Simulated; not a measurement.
Reactions of `[CH3][Al]([NH2])[AlH2]`.

Calculated with an electronic-structure code (gas phase, PBE0-D4/def2-TZVP geometries, no zero-point term in ΔE). CCSD(T)/CBS adds triple-zeta CCSD(T) − MP2 to the extrapolated MP2 energy (def2 sets, frozen cores). This one scheme is used for every species. DFT in def2-TZVPP. def2 core potentials past Kr. For Br, Sn outer-core shells are correlated without core-valence functions, which leaves a few kJ/mol of doubt a bond. Scalar relativity is left out up to krypton. Each species was taken in one conformer, which may not be the lowest. Close contacts that the SMILES don't draw, and that count in the energies: Cl···Al 2.50 Å in `[CH3][Al]([AlH2])[CH2]Cl`; Cl···Al 2.50 Å in `[CH3][Al]([CH3])[CH2]Cl`.

| reaction | CCSD(T)/CBS(def2) (kJ/mol) |
| --- | --- |
| `[CH3][Al]([NH2])[AlH2]` + `[OH][Al]([OH])[Cl]` → `C[O][Al]([OH])[Cl]` + `[NH2][AlH][AlH2]` | ? |
| `[CH3][Al]([NH2])[AlH2]` + `CO[SiH2]N` → `[CH3][Al]([NH2])[NH2]` + `CO[SiH2][AlH2]` | -12 |
| `[CH3][Al]([NH2])[AlH2]` + `CC[SiH](F)Br` → `[CH3][Al]([NH2])[Br]` + `CC[SiH](F)[AlH2]` | ? |
| `[CH3][Al]([NH2])[AlH2]` + `[F][SnH2][CH2]Cl` → `[CH3][Al]([AlH2])[CH2]Cl` + `[NH2][SnH2][F]` | 60 |
| `[CH3][Al]([NH2])[AlH2]` + `[CH3][Al]([CH3])[CH2]Cl` → `[CH3][Al]([AlH2])[CH2]Cl` + `[CH3][Al]([CH3])[NH2]` | -1 |
| `[CH3][Al]([NH2])[AlH2]` + `CC1N[SiH2]1` → `[AlH2][CH]1N[SiH2]1` + `[CH3][Al]([CH3])[NH2]` | -46 |
| `[CH3][Al]([NH2])[AlH2]` + `BCC[SiH3]` → `[CH3][Al]([AlH2])[SiH3]` + `BCCN` | 158 |
| `[CH3][Al]([NH2])[AlH2]` + `CSC=O` → `[CH3][Al]([NH2])[CH]=O` + `C[S][AlH2]` | ? |
| `[CH3][Al]([NH2])[AlH2]` + `[CH3][Al]([OH])[SiH3]` → `[NH2][AlH][AlH2]` + `C[SiH2][Al]([CH3])[OH]` | 10 |
| `[CH3][Al]([NH2])[AlH2]` + `BN([SiH3])[SiH3]` → `[BH2][Al]([CH3])[NH2]` + `[AlH2][N]([SiH3])[SiH3]` | 52 |

Problem. Fill in the missing values. (Best estimate.)

Solution. The calculation gave: `[CH3][Al]([NH2])[AlH2]` + `[OH][Al]([OH])[Cl]` → `C[O][Al]([OH])[Cl]` + `[NH2][AlH][AlH2]`: +105.1 kJ/mol; `[CH3][Al]([NH2])[AlH2]` + `CC[SiH](F)Br` → `[CH3][Al]([NH2])[Br]` + `CC[SiH](F)[AlH2]`: -52.0 kJ/mol; `[CH3][Al]([NH2])[AlH2]` + `CSC=O` → `[CH3][Al]([NH2])[CH]=O` + `C[S][AlH2]`: -75.6 kJ/mol.

Largest T1 diagnostic: 0.016, for `CSC=O`.

Wall-clock times of runs on species here (6 to 14 atoms): PBE0-D4/def2-TZVPP single point (28 runs), 1.2 to 7 s each on 2 to 4 threads; PBE0-D4/def2-TZVP relaxation (28 runs), 13 s to 3.5 min each on 2 to 4 threads, plus one NVIDIA H100 GPU for 2 of the runs; CCSD(T)/def2-TZVPP single point (28 runs), 2.6 s to 9.1 min each on 2 to 4 threads, plus one NVIDIA H100 GPU for 5 of the runs; PBE0-D4/def2-TZVP vibrational analysis (19 runs), 51 s to 4.7 min each on 2 to 4 threads. They ran on various AMD EPYC, Arm Neoverse and Intel Xeon processors (where recorded). Some hosts and some GPUs were shared with other jobs. The program was a development build.
